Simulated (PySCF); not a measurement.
Identify the unknown among the candidates.

All candidates are C6H14SSi2.

| technique | computed result |
| --- | --- |
| 1H NMR | chemical shifts (computed TMS as zero) by class: 5.00 (2 H), 4.57 (2 H), 2.55 (2 H), 2.07 (3 H), 1.27 (3 H), 0.25 (2 H) ppm [GIAO PBE0/pcSseg-1] |
| Rotational structure | rotational constants A, B, C: 3.756, 0.287, 0.278 GHz [GFN2-xTB] |
| 13C NMR | chemical shifts (computed TMS as zero) by class: 113.8 (1 C), 83.6 (1 C), 32.1 (1 C), 21.1 (1 C), 6.1 (1 C), -5.6 (1 C) ppm [GIAO PBE0/pcSseg-1] |
| NMR, other nuclei | isotropic shieldings of nuclei other than C and H, by class: 369 (1 Si), 418 (1 Si), 650 (1 S) ppm [GIAO PBE0/pcSseg-1] |
| Dipole | 1.61 D [PBE0/pcSseg-1] |

The electronic properties come from PySCF, for the isolated species, density fitting. Levels stand in brackets. Geometry: GFN2-xTB, one conformer, isolated molecule. NMR values are class means; diastereotopic atoms form classes of their own.

**Question.** Which candidate is it?
A. `CCS[SiH2]CCC#C[SiH3]`
B. `CC#C[SiH2]C[SiH2]SCC`
C. `C#C[SiH2]S[Si@H](C)CCC`
D. `CC#CC[SiH2][SiH2]SCC`
E. `C#C[C@@](C)(C[SiH2]C)S[SiH3]`

**Answer.** B. It is `CC#C[SiH2]C[SiH2]SCC`. Numbering: `[CH3:1][C:2]#[C:3][SiH2:4][CH2:5][SiH2:6][S:7][CH2:8][CH3:9]`. Its formula, C6H14SSi2, gives 2 degrees of unsaturation: 0 rings and 2 π bonds in the structure found. 6 carbons fall into 6 classes; from least to most shielded: alkyne carbon [C2] (113.8 ppm), alkyne carbon [C3] (83.6 ppm), sp3 carbon bound to sulfur [C8] (32.1 ppm), methyl carbon [C9] (21.1 ppm), propargylic carbon [C1] (6.1 ppm), sp3 carbon bound to silicon [C5] (-5.6 ppm). Hydrogen classes from least to most shielded: 2 H on an SiH2 silicon, Si6 (5.00 ppm, a mean of values up to 0.6 ppm apart in this geometry), 2 H on an SiH2 silicon, Si4 (4.57 ppm), 2 H on an sp3 carbon bound to sulfur, C8 (2.55 ppm), 3 H on a propargylic carbon, C1 (2.07 ppm), 3 H on a methyl carbon, C9 (1.27 ppm), 2 H on an sp3 carbon bound to silicon, C5 (0.25 ppm). The other shieldings belong to: 369 ppm, SiH2 silicon [Si6]; 418 ppm, SiH2 silicon [Si4]; 650 ppm, sulfur bonded to C and Si [S7]. The optimised geometry has point group C1 and is an asymmetric top.

The others, at the same levels:
- `CC#CC[SiH2][SiH2]SCC` fails: its computed 13C shifts are 82.9 (1 C), 81.9 (1 C), 33.6 (1 C), 18.5 (1 C), 4.9 (1 C), 1.8 (1 C) ppm, 1H shifts are 4.61 (2 H), 4.09 (2 H), 2.52 (2 H), 1.96 (3 H), 1.71 (2 H), 1.32 (3 H) ppm and rotational constant A is 4.348 GHz (against 3.756 GHz).
- `C#C[SiH2]S[Si@H](C)CCC` fails: its computed 13C shifts are 106.8 (1 C), 85.2 (1 C), 21.5 (1 C), 20.8 (1 C), 20.6 (1 C), -1.9 (1 C) ppm, 1H shifts are 5.29 (1 H), 5.11 (1 H), 5.08 (1 H), 2.17 (1 H), 1.72 (1 H), 1.24 (1 H), 1.11 (3 H), 0.83 (1 H), 0.71 (1 H), 0.43 (3 H) ppm and rotational constant A is 1.928 GHz (against 3.756 GHz).
- `CCS[SiH2]CCC#C[SiH3]` fails: its computed 13C shifts are 120.9 (1 C), 78.7 (1 C), 30.5 (1 C), 21.0 (1 C), 18.2 (1 C), 15.2 (1 C) ppm, 1H shifts are 4.85 (2 H), 4.23 (3 H), 2.64 (2 H), 2.34 (2 H), 1.31 (3 H), 1.28 (2 H) ppm and smallest rotational constant is 0.242 GHz (against 0.278 GHz).
- `C#C[C@@](C)(C[SiH2]C)S[SiH3]` fails: its computed 13C shifts are 91.7 (1 C), 83.6 (1 C), 45.7 (1 C), 33.8 (1 C), 33.7 (1 C), -7.2 (1 C) ppm, 1H shifts are 4.60 (1 H), 4.58 (3 H), 4.31 (1 H), 2.36 (1 H), 1.72 (1 H), 1.71 (3 H), 1.54 (1 H), 0.16 (3 H) ppm and rotational constant A is 2.016 GHz (against 3.756 GHz).

Each candidate is one conformer, not necessarily the lowest. Dipoles, sizes and rotational constants follow the conformer. The torsions of the flexible species, by atom-mapped SMILES:
- `[CH3:1][C:2]#[C:3][SiH2:4][CH2:5][SiH2:6][S:7][CH2:8][CH3:9]`: C3–Si4–C5–Si6 -170°, Si4–C5–Si6–S7 -60°, C5–Si6–S7–C8 157°, Si6–S7–C8–C9 71°
- `[CH3:1][C:2]#[C:3][CH2:4][SiH2:5][SiH2:6][S:7][CH2:8][CH3:9]`: C3–C4–Si5–Si6 -172°, C4–Si5–Si6–S7 -150°, Si5–Si6–S7–C8 -162°, Si6–S7–C8–C9 -69°
- `[CH:1]#[C:2][SiH2:3][S:4][Si@H:5]([CH3:6])[CH2:7][CH2:8][CH3:9]`: C2–Si3–S4–Si5 -43°, Si3–S4–Si5–C6 -44°, S4–Si5–C7–C8 64°, Si5–C7–C8–C9 -178°
- `[CH3:1][CH2:2][S:3][SiH2:4][CH2:5][CH2:6][C:7]#[C:8][SiH3:9]`: C1–C2–S3–Si4 72°, C2–S3–Si4–C5 165°, S3–Si4–C5–C6 54°, Si4–C5–C6–C7 180°
- `[CH:1]#[C:2][C@@:3]([CH3:4])([CH2:5][SiH2:6][CH3:7])[S:8][SiH3:9]`: C2–C3–C5–Si6 -62°, C3–C5–Si6–C7 166°, C2–C3–S8–Si9 50°

Cost: 5 timed runs behind this (PBE0/pcSseg-1 NMR shielding; inputs of 23 atoms) needed 85 s to 3.2 min of wall time each (median 1.7 min), on one thread of various Arm Neoverse and Intel Xeon processors. The hosts were shared with other jobs, which can slow a run.
